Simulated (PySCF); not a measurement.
Spinor energies of Db⁷⁴⁺ (dubnium, charge +74)

Start: [Ar] 3d10 4s2 4p1; 4p1/2 filled at m_j = +1/2. Calculated with PySCF 2.14 in an uncontracted even-tempered set (15 s from 16 bohr⁻², ratio 2.8; 14 p from 21 bohr⁻², ratio 2.8; 8 d from 37 bohr⁻², ratio 2.8; 4 f from 82 bohr⁻², ratio 3): generalised Hartree-Fock with the X2C-1e Hamiltonian and a Gaussian nucleus; one run each with spin-orbit coupling (SO) switched off, then screened by Boettger's factors.

```csv
spinor shell,electrons,"ε, spin-free (eV)","ε, screened SO (eV)",weight of nominal j (screened SO),"rms radius, screened SO (bohr)"
1s1/2,2,-167154.1,-166958.3,1.000,0.0122
2s1/2,2,-37290.0,-37225.7,1.000,0.0499
2p1/2,2,-30465.7,-36240.5,1.000,0.0411
2p3/2,4,-30465.7,-28649.8,1.000,0.0525
3s1/2,2,-13407.3,-13385.0,1.000,0.127
3p1/2,2,-11519.3,-12952.3,1.000,0.119
3p3/2,4,-11519.3,-11046.1,1.000,0.140
3d3/2,4,-10216.7,-10424.0,1.000,0.120
4s1/2,2,-6526.6,-6520.1,1.000,0.263
4p1/2,1,-5878.3,-6368.1,1.000,0.252
```

Question: Where does 3d5/2 lie, and what is the 3d spin-orbit splitting (screened SO)?

Answer: At -10065.5 eV, 358.54 eV above 3d3/2.

```
   quantity     spin-free   screened SO
E (hartree)  -34140.36591  -34369.02588
        M_J           1/2           1/2
       ⟨J²⟩         1.165         0.750
       ⟨L²⟩         2.001         2.264
       ⟨S²⟩         0.750         1.013
```

Each row is a mean over spinors that exchange with the open shell spreads, by up to 13.176 eV (3p1/2).

Breit and QED terms are absent; they matter most for the inner s and p1/2 levels.

Densities and radii are taken from the X2C orbitals without a picture-change correction, which distorts them close to the nucleus.

Without spin-orbit coupling the j labels of p, d and f shells carry no meaning; the spin-free column gives the mean over the occupied spinors of each nl shell, and its ⟨J²⟩ belongs to a mixture of degenerate components.
